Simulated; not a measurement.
System: C2H2Cl2, net charge 0, singlet state. SMILES: Cl/C=C\Cl
Geometry from a B3LYP-D3(BJ)/def2-TZVP optimisation:
```xyz
6

Cl     1.6740     0.3460    -0.0608
C      0.6009    -0.9985    -0.0230
C     -0.7203    -0.9160     0.0254
Cl    -1.6180     0.5515     0.0597
H      1.0911    -1.9607    -0.0419
H     -1.3262    -1.8099     0.0466
```

CCSD(T) with the program in growing basis sets, 24 correlated electrons. Valence correlation only, unless marked. UHF or UKS for open shells. Spin-orbit coupling is left out. No relativistic terms. Costs are ratios of core time to the smallest set, on shared machines of one kind, and rough; they hold the program's checks for lower states.

```
basis        functions  cost over smallest  E(corr) (Eh)  electronic atomisation energy (kcal/mol)
-----------  ---------  ------------------  ------------  ----------------------------------------
cc-pV(D+d)Z         84                  1×       -0.6022                                     476.0
cc-pV(T+d)Z        166                  5×       -0.7750                                     503.7
```

Formally CCSD grows as o²v⁴ and (T) as o³v⁴; with o = 12 and v going from 60 to 142 both grow 31-fold in the last step, while integrals and the mean field grow more slowly. That step adds 172.8 mEh of correlation energy and 27.6 kcal/mol to the atomisation energy.
